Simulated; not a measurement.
Consider the substitution at a C–C bond: `COCOC(C)=O` + `[OH][GeH2][OH]` → `C[O][GeH2][OH]` + `COCOC=O`.

Isolated molecules relaxed with PBE0-D4/def2-TZVP; ΔE leaves out vibrations. CBS: MP2 limit from def2 TZ/QZ plus the TZ coupled-cluster correction, frozen cores. Functionals use def2-TZVPP. B3LYP here is the variant with VWN-RPA as its local correlation; programs differ in this. For Ge outer-core shells are correlated without core-valence functions, which leaves a few kJ/mol of doubt a bond. Scalar relativity is left out up to krypton. Each species was taken in one conformer, which may not be the lowest.

Problem. Is it downhill or uphill in electronic energy at CCSD(T)/CBS, and by how much? (An estimate is asked.)

Solution. Computed: Uphill: ΔE = +21.6 kcal/mol.

Problem. What do these levels give: PBE-D4, r2SCAN-D4, PBE0, B3LYP, HF/def2-TZVPP, CCSD(T)/def2-TZVPP? (Estimate.)

Solution. Computed: PBE-D4 20.7, r2SCAN-D4 21.4, PBE0 20.9, B3LYP 19.2, HF/def2-TZVPP 18.6, CCSD(T)/def2-TZVPP 20.9 kcal/mol.

Largest T1 diagnostic among the species: 0.014.

In def2-TZVPP, CCSD(T) changes the Hartree–Fock value by +2.3 kcal/mol (the triples alone add +0.3 kcal/mol) and MP2 changes it by +3.4 kcal/mol. From PBE to PBE0 (25 % exact exchange), in def2-TZVPP and without D4, ΔE moves by +0.7 kcal/mol.

Wall-clock times of runs on species here (7 to 15 atoms): PBE-D4/def2-TZVPP single point (4 runs), 0.8 to 7 s each on 2 to 4 threads, plus one NVIDIA H100 GPU for one of the runs; PBE0-D4/def2-TZVP vibrational analysis (3 runs), 27 s to 3.2 min each on 2 to 4 threads. The processor was AMD EPYC 7R13 (where recorded). Some hosts and some GPUs were shared with other jobs. The program was a development build.
